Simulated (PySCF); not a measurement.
A PySCF script (with the pyscf-properties extension) for the NMR shieldings of SMILES C1=C[Se][C@H](F)[Ge@H]([CH2]F)[CH2]1, C$_{5}$H$_{8}$F$_{2}$GeSe, on a GFN2-xTB geometry:

```python
import basis_set_exchange as bse
import numpy as np
from pyscf import gto, dft
from pyscf.prop import nmr

atoms = """
F    -3.253633   -0.727707   -0.315980
C    -2.552298    0.402803    0.042421
Ge   -0.676680    0.206141   -0.624272
C     0.202623   -1.354217    0.217979
C     1.695177   -1.377292    0.114714
C     2.541093   -0.362053   -0.009741
Se    2.292150    1.512489   -0.165553
C     0.363180    1.756198    0.084183
F     0.070352    1.823730    1.434027
H    -3.079147    1.255161   -0.390942
H    -2.589259    0.470616    1.132122
H    -0.612212    0.216376   -2.134059
H    -0.200467   -2.281213   -0.193780
H    -0.076617   -1.341635    1.278854
H     2.132539   -2.366520    0.196147
H     3.606342   -0.558459   -0.040340
H     0.129860    2.737611   -0.336766
"""
names = dict.fromkeys(["F", "C", "Ge", "Se", "H"], "pcSseg-1")
basis = {el: gto.basis.parse(bse.get_basis(n, elements=[el], fmt="nwchem")) for el, n in names.items()}
mol = gto.M(atom=atoms, basis=basis, charge=0, verbose=0)
mf = dft.RKS(mol, xc="PBE0")
mf.grids.level = 2
mf.grids.alignment = dft.numint.BLKSIZE   # the property module wants whole blocks of grid points
mf.conv_tol = 1e-9
mf.kernel()

calc = nmr.RKS(mf)   # GIAO
C = mf.mo_coeff
Co = C[:, mf.mo_occ > 0]
resp = mf.gen_response(singlet=True, hermi=2)
def vind(x):   # induced exchange potential for any number of trial vectors
    d = np.einsum("pi,xij,qj->xpq", C, 2 * x.reshape(-1, C.shape[1], Co.shape[1]), Co, optimize=True)
    return np.einsum("xpq,pi,qj->xij", resp(d - d.transpose(0, 2, 1)), C, Co, optimize=True).ravel()
mo1, _ = nmr.rhf.solve_mo1(calc, with_cphf=vind)
sigma = calc.kernel(mo1)
for i, s in enumerate(sigma):   # ppm
    print("%2d %-2s %9.2f" % (i, mol.atom_pure_symbol(i), np.trace(s) / 3))
```

Question: What does it print?

Answer: 
```
 0 F     471.56
 1 C     104.80
 2 Ge   1469.99
 3 C     176.99
 4 C      55.55
 5 C      56.80
 6 Se   1368.74
 7 C      90.74
 8 F     377.14
 9 H      26.32
10 H      26.35
11 H      26.96
12 H      29.55
13 H      29.36
14 H      25.08
15 H      25.62
16 H      25.46
```

These numbers come from an equivalent density-fitted implementation of the same equations, which agrees with the script to about 0.01 ppm for H and up to a few tenths of a ppm for heavy atoms, so last digits may differ.

Relativistic effects, spin–orbit coupling among them, are left out; they matter for Ge, Se and for the light atoms bonded to it.

Size and cost of the density-fitted run: 241 basis functions, 120 s wall time on 1 thread of an Arm Neoverse N1, shared host; peak memory 1.1 GiB.
